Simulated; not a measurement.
PBE against PBE0 for GeHCl3. Each level is taken at its own relaxed geometries (where no basis is named, def2-TZVP; DFT functionals carry a dispersion term only where D3 is named).

The structure compared is the lowest at PBE0 among those that both levels reach and that pass the checks made (modes over 15 cm⁻¹, clear bonding, no singlet with degenerate open orbitals and, where defined, T1 under 0.022 for singlets or 0.03 for open shells and <S²> within 0.1 of the pure value). Its geometry at PBE:

```xyz
5

Ge    -0.0093    -0.0022     0.1391
Cl    -0.1804     2.0131    -0.5872
Cl     1.8823    -0.8023    -0.4933
Cl    -1.5802    -1.1821    -0.7319
H     -0.1124    -0.0266     1.6733
```
Charge 0, spin multiplicity 1.

```csv
quantity,PBE,r2SCAN,B3LYP (VWN5),PBE0
mean Cl–Ge bond of the singlet (Å),2.149,2.129,2.148,…
mean Ge–H bond of the singlet (Å),1.538,1.523,1.527,…
highest mode of the singlet (cm⁻¹),2126,2204,2187,…
harmonic zero-point energy of the singlet (kcal/mol),7.38,7.70,7.59,…
```

### Question
Estimate the withheld PBE0 values from the levels shown.

### Answer

- mean Cl–Ge bond of the singlet (Å), PBE0: 2.127
- mean Ge–H bond of the singlet (Å), PBE0: 1.525
- highest mode of the singlet (cm⁻¹), PBE0: 2216
- harmonic zero-point energy of the singlet (kcal/mol), PBE0: 7.73

PBE − PBE0: mean Cl–Ge bond of the singlet (Å) +0.022; mean Ge–H bond of the singlet (Å) +0.013; highest mode of the singlet (cm⁻¹) -90; harmonic zero-point energy of the singlet (kcal/mol) -0.36.

Singlets are unrestricted at PBE, r2SCAN, B3LYP (VWN5), PBE0. Only some starts were tried; other isomers or loose complexes may lie lower. Multiplicity 3 is left out (borderline bonding at PBE0). Multiplicity 5 is left out (unconverged or unlike at the two levels, or too high above the lowest end found). Modes are matched by rank, not by symmetry. 

PBE0 is itself an approximate functional, so these are differences between two approximations. Differences are taken before rounding.
Bonds are judged by distance (1.2 times the sum of covalent radii, 1.32 for bridging hydrogen, 1.5 where pieces are held stiffly; atoms across a flat four-ring of two O, N, S or halogen bridges, and doubly bridged s-block atoms, are not joined).
